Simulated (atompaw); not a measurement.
# Logarithmic derivatives: Mg, PAW (atompaw)

magnesium, PAW, made with atompaw 4.2.0.5 (LDA (PW92), scalar-relativistic). Core [He], reference 2s2 2p6 3s2 3p0. Waves: 2s (bound): rc 1.05 bohr; 3s (bound): rc 1.30 bohr; 2p (bound): rc 0.65 bohr; 3p (bound, empty): rc 1.25 bohr. Local part: troulliermartins scheme with l = 2 at 0 Ry, radius 1.25 bohr. Core correction: smooth core density matched at 0.80 bohr. Augmentation charge: sinc compensation charge, radius 1.15 bohr; PAW radius 1.30 bohr; waves and projectors: custom rrkj gramschmidtortho.

The phase is arctan(r·u′/u) with u = r·R(r), unwrapped; energies in Ry, scanned from -8 to 5 Ry. A pole is an energy at which the radial function vanishes at the test radius. The pseudo phase is shifted by a multiple of π to meet the all-electron one at the reference energy, and phase errors are pseudo minus all-electron; the curves can meet again beyond the range given. Levels narrower than the energy grid can be missing from the lists of poles.

```csv
channel,radius (bohr),reference energy (Ry),"poles, all-electron","poles, pseudo",unbroken range about the reference energy with phases within 0.05 rad,phase error 1 Ry above the reference energy (rad)
s,1.31,-0.35,-4.94,-4.94,the whole range,+0.000
p,1.31,-0.10,-2.56,"-2.57, 3.79",below 1.9,-0.004
```

Phases in the s channel:

```
E (Ry)  all-electron  pseudo
 -8.00         1.095   1.095
 -7.52         0.993   0.993
 -7.04         0.778   0.778
 -6.56         0.168   0.168
 -6.08        -0.895  -0.895
 -5.60        -1.355  -1.355
 -5.12        -1.531  -1.531
 -4.64        -1.622  -1.622
 -4.16        -1.680  -1.680
 -3.68        -1.722  -1.722
 -3.20        -1.756  -1.756
 -2.72        -1.786  -1.786
 -2.24        -1.813  -1.813
 -1.76        -1.840  -1.840
 -1.28        -1.867  -1.867
 -0.80        -1.895  -1.895
 -0.32        -1.926  -1.926
  0.16        -1.960  -1.960
  0.64        -1.999  -1.999
  1.12        -2.044  -2.044
  1.60        -2.099  -2.099
  2.08        -2.166  -2.165
  2.56        -2.249  -2.249
  3.04        -2.357  -2.356
  3.52        -2.497  -2.496
  4.00        -2.680  -2.678
  4.48        -2.913  -2.909
  4.96        -3.184  -3.179
```

Cost: the atompaw run behind this took 1.6 s of wall time on one thread (processor not recorded).
